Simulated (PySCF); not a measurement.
**Calculated NMR parameters of [SiH3]O/C=C/C[SiH2]O[SiH3]**

| Quantity | Value |
| --- | --- |
| Formula | C3H12O2Si3 |
| SMILES | [SiH3]O/C=C/C[SiH2]O[SiH3] |
| InChI | InChI=1S/C3H12O2Si3/c6-4-2-1-3-8-5-7/h1-2H,3,8H2,6-7H3/b2-1+ |
| Point group of the computed structure | C1 |
| Degrees of unsaturation | 1 |
| Carbon signals | 3 |
| Proton signals | 6 |

Structure with atom numbers: `[SiH3:1][O:2]/[CH:3]=[CH:4]/[CH2:5][SiH2:6][O:7][SiH3:8]`; H(Xn) means a hydrogen on atom n.

How the numbers were obtained: σ from GIAO-PBE0/pcSseg-1, GFN2-xTB geometry, in PySCF 2.14.0 with density-fitted response routines (averaged over atoms made equivalent by symmetry, fast rotation or ring inversion, single conformer, relativity neglected, in vacuum).

Chemical shifts δ = σref − σ; TMS for ¹H (σref 31.72) and ¹³C (σref 186.93) and ²⁹Si (σref 349.16); H2O for ¹⁷O (σref 336.08), all at this level.

```tsv
carbon	δC, type	δH (multiplicity)	HMBC from (2–3 bonds)	span of the C tensor (ppm)
C3	147.0, CH	6.41 (d)	H(C4), H(Si1), H(C5)	157
C4	114.7, CH	5.46 (m)	H(C3), H(Si6), H(C5)	183
C5	19.6, CH2	1.60 (m)	H(C3), H(C4), H(Si6)	30
```

Other nuclei:
```
 atoms  nucleus                           environment  δ (ppm)  σ (ppm)
H(Si8)       ¹H     hydrogen on a silicon bonded to O     5.19    26.52
H(Si6)       ¹H  hydrogen on a silicon bonded to C, O     4.98    26.74
H(Si1)       ¹H     hydrogen on a silicon bonded to O     4.98    26.74
   Si6     ²⁹Si           silicon bonded to C, O, 2 H    -30.7    379.9
   Si1     ²⁹Si              silicon bonded to O, 3 H    -40.3    389.5
   Si8     ²⁹Si              silicon bonded to O, 3 H    -41.5    390.7
    O2      ¹⁷O                oxygen bonded to C, Si     83.5    252.6
    O7      ¹⁷O                 oxygen bonded to 2 Si      4.9    331.2
```

Carbon types of the structure: 2 × CH, 1 × CH2, leaving 8 H on heteroatoms. δC 147.0: alkene carbon bearing oxygen; an sp2 carbon further deshielded by the attached heteroatom. δC 114.7: β carbon of an enol-ether or enamine type C=C; the O or N lone pair pushes π density onto this β carbon and shields it. δH 6.41: hydrogen on an alkene carbon bearing oxygen; attached to an sp2 carbon and in the plane of the double bond. δH 5.46: hydrogen on a β carbon of an enol-ether or enamine type C=C; a vinylic proton, deshielded by the sp2 carbon and the C=C anisotropy. δH 1.60: hydrogen on an allylic sp3 CH2 bonded to Si; allylic position.

Shifts are as computed. Against solution values, carbons near 30 ppm lie about +3 ppm off and those near 130 ppm about +5 ppm. Of 1211 compounds with measured shifts, 218 miss one by over three times the rms of a fit or turn the order of signals round; such compounds aren't used in these exercises. Experimental scales use liquid or dissolved standards, which lie at an offset from isolated H2O (liquid H2O: subtract about 36 ppm). No couplings were computed; multiplicities are counted from neighbouring protons, with m where these are inequivalent, close in shift, in a saturated or five-membered ring or joined by F or P, and br s for small geminal =CH2 splittings.

Run time: the PBE0/pcSseg-1 NMR shielding run behind this (20 atoms in its input) took 2.3 min on one thread of Intel Xeon at 2.5 GHz, with a peak memory of 0.95 GiB. The host was shared with other jobs, which can slow a run.
